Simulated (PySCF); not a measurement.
The 17-electron isoelectronic series, spin-free X2C

Calculated with PySCF 2.14 from differences of total energies of unrestricted determinants, without spin-orbit coupling. Each ion has its own even-tempered basis scaled to its charge (17s12p4d4f for the first); frozen: 1s2. Ionisation energies in eV.

```csv
ion,configuration,UHF,MP2 (outer shells),CCSD (outer shells),CCSD(T) (outer shells),LDA,PBE,PBE0,"NIST (with spin-orbit, Breit and QED)"
Au⁶²⁺,[Ne] 3s2 3p5 (2P),7002.7,7003.9,7003.9,7003.9,7004.3,7005.5,7005.4,6854 ± 15 (t)
Hg⁶³⁺,[Ne] 3s2 3p5 (2P),7223.3,7224.5,7224.5,7224.5,7224.9,7226.2,7226.0,7066 ± 19 (t)
Tl⁶⁴⁺,[Ne] 3s2 3p5 (2P),7447.7,7449.0,7449.0,7449.0,7449.3,7450.6,7450.4,7281 ± 24 (t)
Pb⁶⁵⁺,[Ne] 3s2 3p5 (2P),7676.0,7677.3,7677.3,7677.3,7677.6,7678.9,7678.7,7500 ± 30 (t)
Bi⁶⁶⁺,[Ne] 3s2 3p5 (2P),7908.2,7909.6,7909.5,7909.5,7909.7,7911.1,7910.9,7720 ± 40 (t)
Po⁶⁷⁺,[Ne] 3s2 3p5 (2P),8144.3,8145.5,8145.5,8145.5,8145.8,8147.2,8147.0,7950 ± 40 (t)
At⁶⁸⁺,[Ne] 3s2 3p5 (2P),8384.3,8385.6,8385.6,8385.6,8385.8,8387.2,8387.0,8180 ± 50 (t)
Rn⁶⁹⁺,[Ne] 3s2 3p5 (2P),8628.3,8629.6,8629.6,8629.6,8629.7,8631.2,8631.0,8410 ± 50 (t)
Fr⁷⁰⁺,[Ne] 3s2 3p5 (2P),8876.2,8877.6,8877.6,8877.6,8877.6,8879.1,8878.9,8640 ± 60 (t)
Ra⁷¹⁺,[Ne] 3s2 3p5 (2P),9128.2,9129.5,9129.5,9129.5,9129.5,9131.1,9130.9,8880 ± 60 (t)
```

Each ion has its own basis, so a series isn't perfectly smooth.

NIST values marked (s) are semi-empirical, (t) theoretical. Open shells are high-spin determinants of the terms that Hund's rules give.

Spin-orbit coupling of the open shells is absent from the calculated values and included in NIST's; it grows fast with Z.
